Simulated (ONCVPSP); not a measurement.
# LDA (Perdew-Wang 92) ONCV dataset for holmium, fully relativistic all-electron reference.

```
Element                 : Ho (Z = 67)
Generator               : ONCVPSP 4.0.1
Type                    : optimised norm-conserving Vanderbilt (ONCV)
Functional              : LDA (Perdew-Wang 92)
Relativity              : fully relativistic
Frozen core             : [Kr] 4d10 4f10
Valence charge          : 11
Reference configuration : 5s2 5p6 5d2 6s1
Partial waves           : 5s+6s: rc 2.05 bohr, ncon 4, nbas 8, qcut 6.6 1/bohr, 2 projectors; 5p: rc 1.85 bohr, ncon 3, nbas 6, qcut 8.5 1/bohr, 3 projectors, debl 3.1 Ha; 5d: rc 2.40 bohr, ncon 5, nbas 10, qcut 3.7 1/bohr, 2 projectors, debl 3.3 Ha
Local potential         : polynomial inside 1.50 bohr (lpopt 4, dvloc0 4 Ha)
Core correction         : none
```

Open shells are filled in proportion to 2j + 1.

All-electron outer shells of the reference configuration (LDA (PZ), scalar-relativistic, ld1.x):

```csv
shell,level (eV),outermost node (bohr),outermost maximum (bohr)
5s,-53.24,0.61,1.13
5p,-28.04,0.66,1.28
4f,-8.30,–,0.52
6s,-4.14,1.52,3.26
5d,-1.71,0.74,1.98
```

Calculated quality:

```
Cutoffs needed      : 21 Ha and 57 Ha (the cutoffs (Ha) at which the residual kinetic energy of the hardest occupied pseudo-wave falls to 1 and 0.1 mHa per electron)
Ghost test          : no bound ghost flagged; GHOST(+) flags only above 600 eV
Configuration tests : 1 of 4 tests not solved or not reliable
```

Generation and tests took about 5.8 s on one core of a shared server CPU.
